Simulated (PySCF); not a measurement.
Constitutional and geometric isomers with formula CH7BN2. Isolated molecules, 0 K electronic values unless said otherwise. One relaxed conformer stands for each flexible species; it need not be the lowest. Strings in code marks are SMILES.

Method: B3LYP-D3(BJ)/def2-TZVP in PySCF. All candidates: neutral, multiplicity 1. B3LYP has the VWN-RPA correlation part, as in Gaussian. Delta-SCF ions had no search for a lower state. 

```
Property                                  Result
--------------------------------------  --------
HOMO–LUMO gap                            5.07 eV
HOMO                                    -6.68 eV
vertical ionisation energy (Delta-SCF)   9.17 eV
```

### Question
Identify which member has these values.
A. `NBCN`
B. `CNBN` (C–N–B–N torsion 180°)
C. `BC(N)N`
D. `BNCN`

### Answer
C, `BC(N)N`. The others give `BNCN`: 7.01 eV, -7.06 eV, 9.63 eV; `NBCN`: 6.59 eV, -6.25 eV, 8.99 eV; `CNBN` (C–N–B–N torsion 180°): 7.00 eV, -6.22 eV, 8.58 eV
